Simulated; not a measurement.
Question: Coulomb parameter of the 5f shell of neutral neptunium in the model configuration [Rn] 5f2.5 6d1 7s2 7p1.5, as a second difference U = [E(n + 0.5) + E(n - 0.5) - 2 E(n)] / (0.5)^2 with all orbitals relaxed. "Bare": the charge of the atom changes with n. "Screened": the 7p shell takes up the change at fixed total charge, which measures U(5f,5f) + U(7p,7p) - 2 U(5f,7p). Method: scalar-relativistic Kohn-Sham, LDA (Slater exchange, Perdew-Wang correlation), spin-unpolarised, spherical densities, point nucleus; computed with a radial shooting solver on a logarithmic mesh with Libxc functionals. Estimate both.

Answer: U(bare) = 11.109 eV, U(screened by 7p) = 5.583 eV, against the Slater integral F0(5f,5f) = 19.300 eV with frozen orbitals. The step up makes a negative ion, whose loosely bound charge lowers the bare value.

Run times: 5 timed runs behind this needed 0.18 to 0.21 s of wall time each (median 0.19 s), on one thread (processor not recorded).
